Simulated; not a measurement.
Numerical settings for the astatine ion At69+, [Ne] 3s2 3p4. All-electron calculation, Dirac Kohn-Sham, PBE, spin-unpolarised, spherical densities, finite nucleus; open shells fill j = l - 1/2 first; Fermi nuclear charge, rms radius 5.5391 fm. Program: a radial shooting solver on a logarithmic mesh with Libxc functionals. The defaults (mesh step 0.008 in ln r, mesh end at 40 bohr or more with all orbitals vanishing there, Anderson mixing 0.5 over 9 steps, residual threshold near 1e-9 with the energy settled to 1e-9 hartree or 1e-11 of itself, here a cap of 66 iterations) give E = -17174.088 hartree and 3p3/2 at -8266.3 eV in 13 iterations. Run on one thread of a shared host, so times are rough (Arm Neoverse V2): 0.05 s of CPU time, 0.05 s wall, 13 iterations on 2189 mesh points. One setting is changed at a time: mesh step in ln r 0.2; mesh step in ln r 0.012; mesh step in ln r 0.12; mesh end (bohr) 3; mesh end (bohr) 400; residual threshold 0.01; residual threshold 0.001; mixing 0.2; linear mixing, mixing 0.5; linear mixing, mixing 0.2; mixing history 20; iteration cap 3. Which runs fail to converge, and which converge to a wrong energy?

Answer. Not converged within the cap: mesh step in ln r 0.2; mesh step in ln r 0.12; linear mixing, mixing 0.2; iteration cap 3. No run marked as converged misses the energy by more than 1 mhartree.
